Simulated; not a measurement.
C3H10Si3, SMILES C[SiH2][SiH2]C#C[SiH3]. Atoms are numbered in the order given.

```xyz
16

C     -2.2276    -1.6561    -0.5099
Si    -2.4620    -0.1406     0.5816
Si    -0.9502     1.5316    -0.0757
C      0.7112     0.7426    -0.1176
C      1.7809     0.1447    -0.1308
Si     3.3882    -0.7375    -0.1519
H     -2.4568    -1.4196    -1.5600
H     -2.8845    -2.4789    -0.1892
H     -1.1838    -2.0015    -0.4560
H     -3.8605     0.3873     0.4838
H     -2.1918    -0.4708     2.0165
H     -1.2656     2.0435    -1.4452
H     -0.9206     2.6878     0.8703
H      4.0403    -0.6138     1.1838
H      4.2729    -0.1434    -1.1955
H      3.1593    -2.1795    -0.4595
```

Geometry optimised at PBE0-D3(BJ)/def2-SVP. The structure was generated by enumeration, and PubChem lists no compound with its InChIKey, so it may never have been made. Other conformers were not sampled.

Two levels are set side by side: PBE-D3(BJ)/def2-SVP and PBE0-D3(BJ)/def2-SVP. Each level has its own optimised geometry; the coordinates shown are those of the second. Differences are taken from unrounded values.

```json
[
 {"quantity": "mean bond length (Å)", "PBE0-D3(BJ)": "1.526"},
 {"quantity": "bond C1–Si2 (Å)", "PBE0-D3(BJ)": "1.882"},
 {"quantity": "bond Si2–Si3 (Å)", "PBE0-D3(BJ)": "2.348"},
 {"quantity": "bond Si3–C4 (Å)", "PBE0-D3(BJ)": "1.840"},
 {"quantity": "bond C4–C5 (Å)", "PBE0-D3(BJ)": "1.226"},
 {"quantity": "bond C5–Si6 (Å)", "PBE0-D3(BJ)": "1.834"},
 {"quantity": "bond C1–H7 (Å)", "PBE0-D3(BJ)": "1.101"},
 {"quantity": "bond C1–H8 (Å)", "PBE0-D3(BJ)": "1.101"},
 {"quantity": "bond C1–H9 (Å)", "PBE0-D3(BJ)": "1.101"},
 {"quantity": "bond Si2–H10 (Å)", "PBE0-D3(BJ)": "1.498"},
 {"quantity": "bond Si2–H11 (Å)", "PBE0-D3(BJ)": "1.497"},
 {"quantity": "bond Si3–H12 (Å)", "PBE0-D3(BJ)": "1.496"},
 {"quantity": "bond Si3–H13 (Å)", "PBE0-D3(BJ)": "1.494"},
 {"quantity": "bond Si6–H14 (Å)", "PBE0-D3(BJ)": "1.492"},
 {"quantity": "bond Si6–H15 (Å)", "PBE0-D3(BJ)": "1.492"},
 {"quantity": "bond Si6–H16 (Å)", "PBE0-D3(BJ)": "1.492"}
]
```

Problem. What does PBE-D3(BJ) give, and how far is it from PBE0-D3(BJ)? (An estimate is asked for; the answer gives what the named calculation found.)

Solution. 
```json
[
 {"quantity": "mean bond length (Å)", "PBE-D3(BJ)": "1.535", "PBE-D3(BJ) minus PBE0-D3(BJ)": "0.009"},
 {"quantity": "bond C1–Si2 (Å)", "PBE-D3(BJ)": "1.894", "PBE-D3(BJ) minus PBE0-D3(BJ)": "0.011"},
 {"quantity": "bond Si2–Si3 (Å)", "PBE-D3(BJ)": "2.357", "PBE-D3(BJ) minus PBE0-D3(BJ)": "0.009"},
 {"quantity": "bond Si3–C4 (Å)", "PBE-D3(BJ)": "1.843", "PBE-D3(BJ) minus PBE0-D3(BJ)": "0.003"},
 {"quantity": "bond C4–C5 (Å)", "PBE-D3(BJ)": "1.238", "PBE-D3(BJ) minus PBE0-D3(BJ)": "0.013"},
 {"quantity": "bond C5–Si6 (Å)", "PBE-D3(BJ)": "1.837", "PBE-D3(BJ) minus PBE0-D3(BJ)": "0.003"},
 {"quantity": "bond C1–H7 (Å)", "PBE-D3(BJ)": "1.108", "PBE-D3(BJ) minus PBE0-D3(BJ)": "0.008"},
 {"quantity": "bond C1–H8 (Å)", "PBE-D3(BJ)": "1.108", "PBE-D3(BJ) minus PBE0-D3(BJ)": "0.008"},
 {"quantity": "bond C1–H9 (Å)", "PBE-D3(BJ)": "1.109", "PBE-D3(BJ) minus PBE0-D3(BJ)": "0.008"},
 {"quantity": "bond Si2–H10 (Å)", "PBE-D3(BJ)": "1.508", "PBE-D3(BJ) minus PBE0-D3(BJ)": "0.010"},
 {"quantity": "bond Si2–H11 (Å)", "PBE-D3(BJ)": "1.507", "PBE-D3(BJ) minus PBE0-D3(BJ)": "0.010"},
 {"quantity": "bond Si3–H12 (Å)", "PBE-D3(BJ)": "1.507", "PBE-D3(BJ) minus PBE0-D3(BJ)": "0.011"},
 {"quantity": "bond Si3–H13 (Å)", "PBE-D3(BJ)": "1.505", "PBE-D3(BJ) minus PBE0-D3(BJ)": "0.011"},
 {"quantity": "bond Si6–H14 (Å)", "PBE-D3(BJ)": "1.503", "PBE-D3(BJ) minus PBE0-D3(BJ)": "0.011"},
 {"quantity": "bond Si6–H15 (Å)", "PBE-D3(BJ)": "1.503", "PBE-D3(BJ) minus PBE0-D3(BJ)": "0.011"},
 {"quantity": "bond Si6–H16 (Å)", "PBE-D3(BJ)": "1.503", "PBE-D3(BJ) minus PBE0-D3(BJ)": "0.011"}
]
```

GGA bonds tend to be longer and softer than those of functionals with exact exchange. Differences between two approximate levels are no errors against the true value.
